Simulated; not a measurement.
Os, configuration [Xe] 4f14 5d6 6s2.

All-electron calculation, Dirac Kohn-Sham, BP86, spin-unpolarised, spherical densities, point nucleus; open shells fill j = l - 1/2 first. Program: a radial shooting solver on a logarithmic mesh with Libxc functionals.

Energy parts (eV):
| part | energy |
|---|---|
| total | -470319.61 |
| kinetic | 534061.36 |
| electron-nucleus | -1178630.63 |
| Hartree | 183582.72 |
| exchange-correlation | -9333.06 |

Orbitals (lengths in bohr, moments of r in powers of bohr):
| orbital | occ. | eigenvalue (eV) | <1/r> |
|---|---|---|---|
| 1s1/2 | 2 | -73778.84 | 90.53 |
| 2s1/2 | 2 | -12839.12 | 22.11 |
| 2p1/2 | 2 | -12291.10 | 22.06 |
| 2p3/2 | 4 | -10759.12 | 18.32 |
| 3s1/2 | 2 | -2987.453 | 8.116 |
| 3p1/2 | 2 | -2742.589 | 8.028 |
| 3p3/2 | 4 | -2408.526 | 7.056 |
| 3d3/2 | 4 | -1998.892 | 6.951 |
| 3d5/2 | 6 | -1926.555 | 6.725 |
| 4s1/2 | 2 | -630.1770 | 3.419 |
| 4p1/2 | 2 | -527.4737 | 3.308 |
| 4p3/2 | 4 | -449.0004 | 2.970 |
| 4d3/2 | 4 | -280.6500 | 2.760 |
| 4d5/2 | 6 | -266.1205 | 2.680 |
| 5s1/2 | 2 | -91.1600 | 1.349 |
| 5p1/2 | 2 | -59.5289 | 1.220 |
| 4f5/2 | 6 | -53.1557 | 2.257 |
| 4f7/2 | 8 | -50.3504 | 2.225 |
| 5p3/2 | 4 | -47.2981 | 1.098 |
| 5d3/2 | 4 | -6.8413 | 0.7467 |
| 6s1/2 | 2 | -6.2577 | 0.4270 |
| 5d5/2 | 2 | -5.8069 | 0.7131 |
| 6p1/2 | 0 | -1.7606 | 0.3056 |
| 6p3/2 | 0 | -1.1850 | 0.2661 |

The highest occupied level is 5d5/2 at -5.807 eV. For comparison, the ionisation energy in NIST's Atomic Spectra Database is 8.438 eV (measured). In exact Kohn-Sham theory the highest level is minus the ionisation energy, but local and semilocal functionals leave it too shallow, through self-interaction and a potential that decays too fast; potentials with the right tail come closer. The density falls to 0.001 e/bohr^3 at r = 4.61 bohr.

Beside tabulated values, note that spin-unpolarised runs miss the spin-polarisation part of the exchange energy of open shells.

Timing: the calculation behind this needed 0.18 s (wall time) on one thread (processor not recorded).
